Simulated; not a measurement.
Reactions of CH4GeO2 (`C[O][Ge][OH]`).

Computed with an electronic-structure code on PBE0-D4/def2-TZVP structures; ΔE is electronic, products minus reactants. CBS: MP2 limit from def2 TZ/QZ plus the TZ coupled-cluster correction, frozen cores. This one scheme is used for every species. Functionals use def2-TZVPP. B3LYP here is the variant with VWN-RPA as its local correlation; programs differ in this. Elements past krypton have def2 core potentials. For Ge, Hf, I outer-core shells are correlated without core-valence functions, which leaves a few kJ/mol of doubt a bond. Scalar relativity is left out up to krypton. Each species was taken in one conformer, which may not be the lowest.

```json
{"reaction": "`C[O][Ge][OH]` + `O[SiH](S)[GeH3]` → `C[O][Ge][SH]` + `O[SiH](O)[GeH3]`", "CCSD(T)/CBS(def2) (kcal/mol)": "?"}
{"reaction": "`C[O][Ge][OH]` + `[OH][Hf]([OH])([F])[I]` → `C[O][Ge][F]` + `[OH][Hf]([OH])([OH])[I]`", "CCSD(T)/CBS(def2) (kcal/mol)": "3.0"}
{"reaction": "`C[O][Ge][OH]` + `COB(C)O` → `C[O][Ge][O]C` + `CB(O)O`", "CCSD(T)/CBS(def2) (kcal/mol)": "3.2"}
{"reaction": "`C[O][Ge][OH]` + `FB(S)S` → `[OH][Ge][SH]` + `COB(F)S`", "CCSD(T)/CBS(def2) (kcal/mol)": "?"}
{"reaction": "`C[O][Ge][OH]` + `C#[C][AlH][NH2]` → `C[O][Ge][NH2]` + `C#[C][AlH][OH]`", "CCSD(T)/CBS(def2) (kcal/mol)": "-3.9"}
{"reaction": "`C[O][Ge][OH]` + `COCO` → `COCOC` + `[OH][Ge][OH]`", "CCSD(T)/CBS(def2) (kcal/mol)": "-1.3"}
{"reaction": "`C[O][Ge][OH]` + HCl → `[OH][Ge][Cl]` + CH₃OH", "CCSD(T)/CBS(def2) (kcal/mol)": "-8.7"}
```

Q: Fill in the missing values. (An estimate is asked.)

A: Computed: `C[O][Ge][OH]` + `O[SiH](S)[GeH3]` → `C[O][Ge][SH]` + `O[SiH](O)[GeH3]`: -8.9 kcal/mol; `C[O][Ge][OH]` + `FB(S)S` → `[OH][Ge][SH]` + `COB(F)S`: -17.5 kcal/mol.

Largest T1 diagnostic: 0.015, for `C[O][Ge][OH]`.

Wall times of runs on species here (2 to 13 atoms): PBE0-D4/def2-TZVPP single point (22 runs), 0.2 to 3.9 s each; PBE0-D4/def2-TZVP vibrational analysis (18 runs), 1.5 s to 3.3 min each. They ran on 2 to 4 threads of various AMD EPYC, Arm Neoverse and Intel Xeon processors (where recorded). Some hosts were shared with other jobs. The program was a development build.
